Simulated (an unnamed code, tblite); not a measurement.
Cost and result up the ladder for Ti(C5H4I)Cl3 (C5H4Cl3ITi) (14 atoms). Total charge 0; singlet. Geometry: PBE-D4/def2-SVP.

```xyz
14

Ti   -1.2042    0.2677    0.1945
C     0.6540   -1.2158    0.1724
I     0.3727   -3.2031    0.7511
C     0.9837   -0.1348    1.0458
C     1.0265    1.0483    0.2575
C     0.7313    0.6972   -1.0954
C     0.5006   -0.7048   -1.1533
H     1.1316   -0.2069    2.1281
H     1.2036    2.0630    0.6337
H     0.6440    1.3963   -1.9354
H     0.2163   -1.2863   -2.0364
Cl   -2.5666   -1.0039   -1.0026
Cl   -1.8638    2.3349   -0.2551
Cl   -1.8297   -0.0517    2.2951
```

The unnamed code on 6 threads of AMD EPYC on a shared host; xTB runs through tblite. Times are rough, summed over both states, and most runs start from the orbitals of an earlier one. No level here is sound enough to serve as a yardstick. The other state is a triplet.

In the def2 sets I takes a core potential; there is no spin–orbit coupling. The xTB rows come from tblite.

xTB has no spin-polarisation term.

```csv
level,functions,wall time
GFN2-xTB,69,-
GFN1-xTB,73,-
PBE-D4/def2-TZVP,385,1.7 min
r2SCAN-D4/def2-TZVP (with forces),385,3.6 min
```

(1) Estimate what each level gives for the vertical triplet (eV).

Answers

(1) 
| level | vertical triplet (eV) |
| --- | --- |
| GFN2-xTB | 2.37 |
| GFN1-xTB | 1.99 |
| PBE-D4/def2-TZVP | 2.80 |
| r2SCAN-D4/def2-TZVP (with forces) | 2.77 |
